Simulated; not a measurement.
Gas-phase electronic energies from the program, PBE0-D4/def2-TZVP geometries. CCSD(T)/CBS is the MP2 limit (def2-TZVPP, def2-QZVPP) plus CCSD(T) − MP2 in def2-TZVPP, frozen cores. DFT in def2-TZVPP. B3LYP here is the variant with VWN-RPA as its local correlation; programs differ in this. Each species was taken in one conformer, which may not be the lowest.

Consider the formal exchange of groups at the Si–O bond: `CO[SiH](O)O` + `O=CC[SiH](O)Cl` → `O[SiH](O)C[SiH](O)Cl` + `COC=O`.

Task: Is it downhill or uphill in electronic energy at CCSD(T)/CBS, and by how much? (Best estimate.)

Result: the program gave: Uphill: ΔE = +22.4 kJ/mol.

Task: What do these levels give: PBE-D4, r2SCAN-D4, ωB97X-V, ωB97M-V, B3LYP, HF/def2-TZVPP, SCS-MP2/def2-TZVPP, CCSD/def2-TZVPP, HF/def2-QZVPP, MP2/def2-QZVPP, HF/CBS(def2), CCSD/CBS(def2)? (Estimate.)

Result: the program gave: PBE-D4 1.4, r2SCAN-D4 10.1, ωB97X-V 14.4, ωB97M-V 14.6, B3LYP 26.4, HF/def2-TZVPP 47.0, SCS-MP2/def2-TZVPP 26.4, CCSD/def2-TZVPP 26.5, HF/def2-QZVPP 49.3, MP2/def2-QZVPP 21.5, HF/CBS(def2) 49.6, CCSD/CBS(def2) 29.0 kJ/mol.

Largest T1 diagnostic among the species: 0.015.

In def2-TZVPP, CCSD(T) changes the Hartree–Fock value by −27.1 kJ/mol (the triples alone add −6.6 kJ/mol) and MP2 changes it by −27.8 kJ/mol. The D4 term adds −9.9 kJ/mol with B3LYP and −5.4 kJ/mol with PBE0; it sums over pairs of atoms, weighted by their polarisabilities, and B3LYP, whose exchange is more repulsive, gets the larger term. From PBE to PBE0 (25 % exact exchange), in def2-TZVPP and without D4, ΔE moves by +6.3 kJ/mol.

Wall-clock times of runs on species here (8 to 14 atoms): PBE-D4/def2-TZVPP single point (4 runs), 1.6 to 11 s each on 2 to 4 threads, plus one NVIDIA H100 GPU for one of the runs; PBE0-D4/def2-TZVP vibrational analysis (2 runs), 68 s to 2.6 min each on 2 to 4 threads. They ran on AMD EPYC 7R13 or Arm Neoverse V1 (where recorded). Some hosts and some GPUs were shared with other jobs. The program was a development build.
